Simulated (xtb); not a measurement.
C$_{5}$H$_{7}$FO$_{2}$ (SMILES C=C(F)C(=O)OCC), singlet, geometry from GFN2-xTB. Base run: xtb with GFN1-xTB.

Input for xtb:
```
$ xtb mol.xyz --gfn 1 --chrg 0 --uhf 0 --json

# file mol.xyz
15

C      2.81484351     0.10214238     0.20729221
C      1.57603227     0.33824942    -0.19638991
F      1.31769639     1.20613037    -1.19065490
C      0.37459893    -0.31786650     0.39606849
O      0.43945284    -1.11979645     1.29496247
O     -0.74744258     0.08674685    -0.18163158
C     -1.96191225    -0.48166286     0.31183832
C     -3.11708435     0.10709106    -0.47434626
H      2.97996800    -0.59826716     1.00475553
H      3.66018044     0.59226715    -0.24122343
H     -1.91089698    -1.57044941     0.19851780
H     -2.04567103    -0.25597186     1.38092592
H     -3.13956817     1.18668293    -0.35415745
H     -3.00546371    -0.12126394    -1.53069104
H     -4.05276683    -0.31149520    -0.11565748
```

Variants of this job, named by their change:

```csv
change,ΔE vs base (kcal/mol),SCF cycles,dipole (D)
base,0.000,11,0.95
charge = 0; multiplicity = 3,99.5,18,1.30
charge = 1; multiplicity = 4,462.4,22,-
charge = 2; multiplicity = 1,846.9,29,-
charge = 0; multiplicity = 5,278.9,16,1.13
charge = -1; multiplicity = 2,-116.6,10,-
charge = 1; multiplicity = 2,361.0,19,-
```

All states are at the same geometry, so the differences are vertical. In GFN-xTB differences between charges lack an empirical shift and aren't ionisation energies, and spin states lack spin polarisation.
